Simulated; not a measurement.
Reaction (formal exchange of groups at the Si–N bond): `CCN[SiH2]Cl` + `C[SiH2]C` → `C[SiH](C)[SiH2]Cl` + `CCN`

Program: an electronic-structure code. Geometries: PBE0-D4/def2-TZVP. ΔE: electronic, gas phase. CCSD(T)/CBS is the MP2 limit (def2-TZVPP, def2-QZVPP) plus CCSD(T) − MP2 in def2-TZVPP, frozen cores. Functionals use def2-TZVPP. B3LYP here is the variant with VWN-RPA as its local correlation; programs differ in this. Each species was taken in one conformer, which may not be the lowest.

Q: Is it downhill or uphill in electronic energy at CCSD(T)/CBS, and by how much? (An estimate is asked.)

A: the program gave: Uphill: ΔE = +0.72 eV.

Q: What do these levels give: PBE-D4, ωB97M-V, B2PLYP, B3LYP, HF/def2-TZVPP, HF/CBS(def2)? (Estimate.)

A: the program gave: PBE-D4 0.53, ωB97M-V 0.76, B2PLYP 0.76, B3LYP 0.72, HF/def2-TZVPP 0.86, HF/CBS(def2) 0.88 eV.

Largest T1 diagnostic among the species: 0.010.

From PBE to PBE0 (25 % exact exchange), in def2-TZVPP and without D4, ΔE moves by +0.05 eV. In def2-TZVPP, CCSD(T) changes the Hartree–Fock value by −0.14 eV (the triples alone add −0.02 eV) and MP2 changes it by −0.07 eV.

Wall times of runs on species here: PBE0-D4/def2-TZVP vibrational analysis (3 runs), 47 s to 3 min each. They ran on 2 to 4 threads of Intel Xeon at 2.8 GHz (where recorded). Some shared hosts; development build.
